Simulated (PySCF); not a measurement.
**Static response to an electric field**

Compound: C2H6F2O2Si2.
Structure used (GFN2-xTB), in Å, numbered top down from 1:
```
atom  x, y, z in Å
C1     0.5602    1.4909    1.5596
C2    -0.0755    0.5571    0.8703
O3     0.4870   -0.3894    0.1049
Si4    2.0311   -0.6482   -0.3701
O5    -1.4226    0.4671    0.8810
Si6   -2.3166   -0.5899    0.0509
F7    -2.2469   -0.2952   -1.5136
F8    -3.7817   -0.1502    0.4730
H9     1.6298    1.5573    1.5435
H10    0.0068    2.1992    2.1435
H11    2.8654   -0.9175    0.8020
H12    1.8128   -1.8145   -1.2088
H13    2.5413    0.5209   -1.0836
H14   -2.0916   -1.9881    0.2852
```

Level: wB97X-D/def2-SVPD (PySCF), static field, nuclei fixed, core orbitals frozen in the response. The polarisability tensor in these axes (au):

```
x   85.66  4.20  1.80
y    4.20 77.32 10.50
z    1.80 10.50 72.14
```

Problem. What are the eigenvalues, a third of the trace, and Δα (Δα² = ½Σ(αi − αj)² over the three pairs)?

Solution. Principal values 63.85, 81.23 and 90.05 au; mean 78.38 au = 11.61 Å³ = 12.92 × 10⁻⁴⁰ C²·m²/J; Δα = 23.09 au (29 % of the mean).

Problem. What is the dipole moment, and where does it point?

Solution. (3.04, -1.28, 0.38) D, 3.32 D in size, pointing from the negative to the positive side. Measured along this direction, the outermost atoms are F8 at the negative end and H11 at the positive end.

Problem. Molar refractivity from α?

Solution. Lorentz–Lorenz: R = (4π/3)N_A α = 2.5225 cm³/(mol·Å³) × 11.61 Å³ = 29.3 cm³/mol, in the limit of long wavelengths.

Problem. What depolarisation ratio follows for Rayleigh scattering of linearly polarised light, taking the static tensor?

Solution. ρ = 3Δα²/(45ᾱ² + 4Δα²) = 1599.0/(276424 + 2132.0) = 0.00574.

Problem. What would n − 1 = 2πNα be for an ideal gas of these molecules at 400 K and 1 atm, electronic part alone?

Solution. N = p/kT = 1.8347 × 10¹⁹ cm⁻³, so n − 1 = 2π × N × 11.61 × 10⁻²⁴ cm³ = 1339 × 10⁻⁶ at long wavelengths.

Problem. What are the principal values of the traceless quadrupole moment, Θ = ½Σq(3rr − r²1), about the centre of nuclear charge?

Solution. -5.32, 0.69, 4.63 D·Å. The values depend on the origin, since the dipole doesn't vanish. The electronic extent ⟨r²⟩ about the same centre is 1621 bohr², a root-mean-square distance of 2.38 Å for the 80 electrons.

Problem. In a dilute gas of rigid molecules at 273 K, how does the orientational term μ²/3kT compare with the electronic polarisability?

Solution. In Gaussian units μ²/3kT = 97.34 Å³ against 11.61 Å³, a ratio of 8.38; the Debye molar polarisation (4π/3)N_A(α + μ²/3kT) is 274.9 cm³/mol, leaving out the vibrational part.

One conformer (not necessarily the lowest) at the GFN2-xTB geometry, without solvent, vibrations or thermal averaging.

The TDDFT wB97X-D/def2-SVPD run behind this (14 atoms in its input) took 1.9 min of wall time on one thread of Arm Neoverse N1, with a peak memory of 1 GiB. The host was shared with other jobs, which can slow a run.
